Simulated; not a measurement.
Relaxation of CH$_{5}$BNO (9 atoms, charge 1, multiplicity 1), to a largest force component of 0.015 eV/Å in at most 40 steps.

Method: RHF/def2-SVP.

```xyz
9
Properties=species:S:1:pos:R:3:forces:R:3
B -0.081 1.001 -0.895 -0.27 0.39 0.01
N 0.486 -0.250 -0.418 0.78 -1.52 0.47
C 0.167 -0.904 0.675 -0.44 0.60 -0.06
O 0.666 -1.989 1.074 1.04 -0.36 -1.06
H 0.334 1.430 -1.891 0.35 0.12 -0.61
H -0.917 1.537 -0.285 -0.45 0.08 0.53
H 1.214 -0.678 -0.986 -0.28 0.24 0.14
H -0.608 -0.503 1.335 0.23 -0.04 -0.25
H 1.367 -2.392 0.515 -0.97 0.49 0.83
```

Where does it end, and by what steps?

The run converged. Limits of this set-up: the dipole of an ion depends on the origin. After 8 steps the energy has fallen by 0.080 eV; H6 moved furthest, 0.12 Å.

```json
{"step": "0", "energy less start (eV)": "0.0000", "largest force component (eV/Å)": "1.519", "accepted": "yes"}
{"step": "1", "energy less start (eV)": "-0.0680", "largest force component (eV/Å)": "0.659", "accepted": "yes"}
{"step": "2", "energy less start (eV)": "-0.0779", "largest force component (eV/Å)": "0.149", "accepted": "yes"}
{"step": "3", "energy less start (eV)": "-0.0777", "largest force component (eV/Å)": "0.234", "accepted": "no"}
{"step": "4", "energy less start (eV)": "-0.0790", "largest force component (eV/Å)": "0.086", "accepted": "yes"}
{"step": "5", "energy less start (eV)": "-0.0801", "largest force component (eV/Å)": "0.051", "accepted": "yes"}
{"step": "6", "energy less start (eV)": "-0.0801", "largest force component (eV/Å)": "0.095", "accepted": "no"}
{"step": "7", "energy less start (eV)": "-0.0804", "largest force component (eV/Å)": "0.020", "accepted": "yes"}
{"step": "8", "energy less start (eV)": "-0.0804", "largest force component (eV/Å)": "0.005", "accepted": "yes"}
```

```xyz
9
Properties=species:S:1:pos:R:3
B -0.084 1.002 -0.889
N 0.522 -0.274 -0.444
C 0.173 -0.887 0.649
O 0.650 -1.971 1.079
H 0.320 1.461 -1.903
H -0.929 1.463 -0.194
H 1.242 -0.692 -1.012
H -0.600 -0.454 1.274
H 1.335 -2.395 0.565
```

Whether the end is a true minimum wasn't checked by a vibrational analysis.

Run time: 18 s on 1 CPU thread of a shared host.
